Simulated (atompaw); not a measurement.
# PBEsol PAW (atompaw) dataset for B, scalar-relativistic all-electron reference.

boron (B), PAW, made with atompaw 4.2.0.5 (PBEsol, scalar-relativistic). Core [He], reference 2s2 2p1. Waves: 2s (bound): rc 2.00 bohr; 2s channel at 4.2 Ry: rc 2.00 bohr; 2p (bound): rc 2.00 bohr; 2p channel at 4.25 Ry: rc 2.00 bohr. Local part: troulliermartins scheme with l = 2 at 0 Ry, radius 1.40 bohr. Core correction: smooth core density matched at 1.60 bohr. Augmentation charge: sinc compensation charge, radius 1.65 bohr; PAW radius 2.00 bohr; waves and projectors: custom rrkj gramschmidtortho.

**Question.** Estimate the cutoffs (Ry, on a coarse ladder) from which the occupation-weighted sum of valence levels, in a spherical-Bessel basis at the reference potential, stays within 10 and 1 mRy of its value at 400 Ry.

**Answer.** 15 Ry and 18 Ry.

**Question.** Does the potential have ghost states?

**Answer.** No extra level below or beside the all-electron valence levels (s, p, d, f tested).

**Question.** Is the overlap operator S = 1 + Σ q|β⟩⟨β| positive definite (Bessel basis up to 400 Ry)?

**Answer.** Yes: its lowest eigenvalue is 0.73 (s channel).

**Question.** Which valence shell sets the plane-wave cutoff?

**Answer.** 2p: its level needs 18 Ry to come within 1 mRy, against 8 Ry for 2s.

Time and hardware: the atompaw run behind this needed 2.8 s on one thread (processor not recorded).
